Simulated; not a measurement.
Valence configurations of Mc I (all share [Rn]). All-electron calculation, Dirac Kohn-Sham, PBEsol, spin-unpolarised, spherical densities, point nucleus; open shells fill j = l - 1/2 first. Program: a radial shooting solver on a logarithmic mesh with Libxc functionals. Energies are relative to 5f14 6d10 7s2 7p3; eigenvalues in eV.

| valence | E (eV) | e(5f5/2) | e(5f7/2) | e(6d3/2) | e(6d5/2) | e(7p1/2) |
|---|---|---|---|---|---|---|
| 5f14 6d10 7s2 7p3 | 0.000 | -112.13 | -104.20 | -22.389 | -17.506 | -7.409 |
| 5f14 6d9 7s2 7p4 | 16.281 | -117.03 | -109.10 | -26.259 | -21.168 | -9.399 |
| 5f13.5 6d10 7s2 7p3.5 | 52.216 | -118.29 | -110.28 | -25.115 | -19.983 | -8.502 |
| 5f14 6d8 7s2 7p5 | 35.117 | -121.83 | -113.89 | -29.946 | -24.649 | -11.227 |
| 5f14 6d10 7s1.5 7p3.5 | 7.416 | -113.59 | -105.67 | -23.723 | -18.797 | -8.249 |
| 5f14 6d8 7s1.5 7p5.5 | 43.985 | -123.13 | -115.19 | -31.078 | -25.739 | -11.903 |
| 5f13 6d10 7s2 7p4 | 107.21 | -124.48 | -116.37 | -27.830 | -22.449 | -9.562 |
| 5f14 6d9.5 7s2 7p3.5 | 7.816 | -114.60 | -106.67 | -24.353 | -19.366 | -8.430 |
| 5f13 6d10 7s1.5 7p4.5 | 115.56 | -125.85 | -117.75 | -29.063 | -23.640 | -10.315 |
| 5f14 6d10 7s1 7p4 | 15.083 | -114.99 | -107.07 | -24.985 | -20.015 | -9.029 |

A standard periodic table (an extrapolation for this element) lists [Rn] 5f14 6d10 7s2 7p3 as the ground configuration; this level of theory agrees among the configurations tried. The energies are those of spherical spin-averaged densities, not of single terms.

Timing: 10 timed runs behind this needed 0.19 to 0.21 s of wall time each (median 0.2 s), on one thread (processor not recorded).
